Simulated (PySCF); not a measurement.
## Solvent effects on NMR parameters

Bonds (- single, = double, # triple, : aromatic): C1-C2, C2-C3, C3:C4, C4:C5, C5:C6, C6-C7, C7=O8, C6:C9, C9:C10, C10:C3. C1 carries H11, H12, H13; C2 carries H14, H15; C4 carries H16; C5 carries H17; C7 carries H18; C9 carries H19; C10 carries H20.

GIAO PBE0/pcSseg-1 in PySCF 2.14 on one PBE0-D3(BJ)/def2-SVP conformer, non-relativistic, equivalent nuclei averaged. Solvents enter as an IEF-PCM continuum (dichloromethane with ε = 8.9, acetone with ε = 20.5) around the gas-phase geometry. Shifts are referred to TMS computed in the same medium.

In dichloromethane, δ in ppm: C7 198.7, C3 161.9, C6 138.4, C5/C9 137.7, C4/C10 135.9, C2 34.2, C1 21.1, H18 9.86, H17/H19 8.14, H16/H20 7.72, H14/H15 2.66, H11/H12/H13 1.21. Dipole moment 4.96 D.

(1) How does each δ change in the more polar medium?

(2) Which nuclei move most (in ppm), and what does the model miss?

Answers

(1) 
```csv
atoms,environment,"Δδ, acetone"
C7,aldehyde carbonyl carbon,+0.7
C3,substituted aromatic carbon,+0.4
C6,substituted aromatic carbon,0.0
C5/C9,aromatic CH,+0.1
C4/C10,aromatic CH,+0.2
C2,sp3 CH2 on an aromatic ring,0.0
C1,methyl carbon,+0.1
H18,hydrogen on an aldehyde carbonyl carbon,+0.01
H17/H19,hydrogen on an aromatic CH,+0.02
H16/H20,hydrogen on an aromatic CH,+0.03
H14/H15,hydrogen on an sp3 CH2 on an aromatic ring,+0.02
H11/H12/H13,hydrogen on a methyl carbon,0.00
```

Changes are relative to dichloromethane. The dipole moment becomes 5.08 D in acetone.

(2) C7 (aldehyde carbonyl carbon, +0.7 ppm) in acetone. A continuum only polarises the solute; specific hydrogen bonds, the anisotropy of aromatic solvents and changes of geometry or conformer are outside it.

Cost: of two timed runs behind this (PBE0/pcSseg-1 NMR shielding; inputs of 20 atoms), the shorter took 64 s of wall time and the longer 65 s, on one thread (processor not recorded).
